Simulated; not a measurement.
Computed with an electronic-structure code on PBE0-D4/def2-TZVP structures; ΔE is electronic, products minus reactants. CBS: MP2 limit from def2 TZ/QZ plus the TZ coupled-cluster correction, frozen cores. Functionals use def2-TZVPP. def2 core potentials past Kr. For Te outer-core shells are correlated without core-valence functions, which leaves a few kJ/mol of doubt a bond. One conformer a species, not always the lowest. Close contacts that the SMILES don't draw, and that count in the energies: Te···Al 2.86 Å in `[CH3][AlH][CH2][TeH]`.

Reaction (redistribution): `[CH3][AlH][CH2][TeH]` + `CO[SiH2][SiH3]` → `[CH3][AlH][O][SiH2][SiH3]` + `CC[TeH]`

| species | PBE energy (Eh) |
| --- | --- |
| `[CH3][AlH][CH2][TeH]` | -590.65031 |
| `CO[SiH2][SiH3]` | -696.75788 |
| `[CH3][AlH][O][SiH2][SiH3]` | -939.73250 |
| `CC[TeH]` | -347.74196 |

Q: Work out ΔE.

A: ΔE = (-939.73250) + (-347.74196) − (-590.65031) − (-696.75788) = -0.06627 Eh = -41.6 kcal/mol. CCSD(T)/CBS gives -45.4 kcal/mol.

Largest T1 diagnostic among the species: 0.012.

From PBE to PBE0 (25 % exact exchange), in def2-TZVPP and without D4, ΔE moves by −1.6 kcal/mol. In def2-TZVPP, CCSD(T) changes the Hartree–Fock value by +4.0 kcal/mol (the triples alone add +1.1 kcal/mol) and MP2 changes it by +2.7 kcal/mol.

Wall-clock times of runs on species here (9 to 14 atoms): PBE0-D4/def2-TZVPP single point (4 runs), 3.2 to 6 s each; CCSD(T)/def2-TZVPP single point (4 runs), 87 s to 18 min each. They ran on 2 to 4 threads of Arm Neoverse V1 (where recorded). Some hosts were shared, so the times are rough. The program was a development build.
